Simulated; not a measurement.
Reactions of CH$_{8}$N$_{2}$SSi (`C[Si](N)(N)S`).

Computed with an electronic-structure code on PBE0-D4/def2-TZVP structures; ΔE is electronic, products minus reactants. CCSD(T)/CBS is the MP2 limit (def2-TZVPP, def2-QZVPP) plus CCSD(T) − MP2 in def2-TZVPP, frozen cores. For Ge, Mg, Se outer-core shells are correlated without core-valence functions, which leaves a few kJ/mol of doubt a bond. Scalar relativity is left out up to krypton. Each species was taken in one conformer, which may not be the lowest.

Q: Order these by ΔE at CCSD(T)/CBS, lowest first. (An estimate is asked.)
A. `C[Si](N)(N)S` + `[CH3][AlH][CH]=N` → `C[Si](C)(N)S` + `N=[CH][AlH][NH2]`
B. `C[Si](N)(N)S` + `[CH3][GeH]([OH])[SeH]` → `C[O][GeH]([CH3])[SeH]` + `N[SiH](N)S`
C. `C[Si](N)(N)S` + `F[SiH]([SiH3])[SiH3]` → `C[SiH](N)S` + `N[SiH2][SiH](F)[SiH3]`
D. `C[Si](N)(N)S` + `C[SiH](S)Cl` → `C[Si](N)(S)Cl` + `C[SiH](N)S`
E. `C[Si](N)(N)S` + `S[S][GeH3]` → `CS[S][GeH3]` + `N[SiH](N)S`
F. `C[Si](N)(N)S` + `[OH][MgH]` → `N[SiH](N)S` + `[CH3][Mg][OH]`

A: A (-0.38 eV), D (+0.01 eV), F (+0.15 eV), C (+0.35 eV), E (+0.44 eV), B (+1.10 eV).

Largest T1 diagnostic: 0.013, for `F[SiH]([SiH3])[SiH3]`.

Wall-clock times of runs on species here: PBE0-D4/def2-TZVP vibrational analysis (10 runs), 4.2 s to 4.3 min each. They ran on 2 to 4 threads of various Arm Neoverse and Intel Xeon processors (where recorded). Some shared hosts; development build.
